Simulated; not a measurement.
C2H9ClSSi2 (`C[SiH](C)S[SiH2]Cl`), relaxed with RKS PBE0-D4/def2-TZVP from a GFN2-xTB geometry. The force threshold is 0.005 eV/Å; the program also tests the step.

Total charge 0; spin multiplicity 1.

Start:

```xyz
15

C    -0.890   -1.730    0.751
Si    0.595   -0.557    0.871
C     1.562   -0.489   -0.761
S    -0.128    1.448    1.383
Si   -0.856    2.316   -0.420
Cl   -2.064    1.073   -1.461
H    -1.477   -1.709    1.665
H    -1.549   -1.451   -0.067
H    -0.569   -2.753    0.583
H     1.452   -0.830    2.023
H     2.325    0.285   -0.740
H     2.057   -1.435   -0.953
H     0.905   -0.285   -1.602
H    -1.623    3.465    0.021
H     0.259    2.652   -1.293
```

| step | energy (eV) | largest force (eV/Å) | largest move (Å) |
| --- | --- | --- | --- |
| 1 | -41323.0018 | 1.243 | 0.000 |
| 2 | -41323.0894 | 0.311 | 0.069 |
| 3 | -41323.1077 | 0.123 | 0.045 |
| 4 | -41323.1103 | 0.062 | 0.026 |
| 5 | -41323.1132 | 0.101 | 0.046 |
| 6 | -41323.1156 | 0.104 | 0.059 |
| 7 | -41323.1169 | 0.048 | 0.043 |
| 8 | -41323.1176 | 0.030 | 0.021 |
| 9 | -41323.1176 | 0.023 | 0.013 |
| 10 | -41323.1177 | 0.013 | 0.009 |
| 11 | -41323.1178 | 0.004 | 0.007 |

End:

```xyz
15

C    -0.849   -1.769    0.765
Si    0.524   -0.514    0.851
C     1.473   -0.410   -0.751
S    -0.277    1.410    1.450
Si   -0.786    2.273   -0.403
Cl   -2.106    1.122   -1.497
H    -1.392   -1.815    1.711
H    -1.558   -1.511   -0.024
H    -0.440   -2.762    0.555
H     1.447   -0.839    1.971
H     2.245    0.361   -0.711
H     1.961   -1.372   -0.935
H     0.816   -0.203   -1.598
H    -1.448    3.561   -0.105
H     0.390    2.466   -1.279
```

Run time 54 s (2 threads of an AMD EPYC 7R13 on a shared host and a share of an NVIDIA H100 80 GB); peak host memory 0.93 GiB.
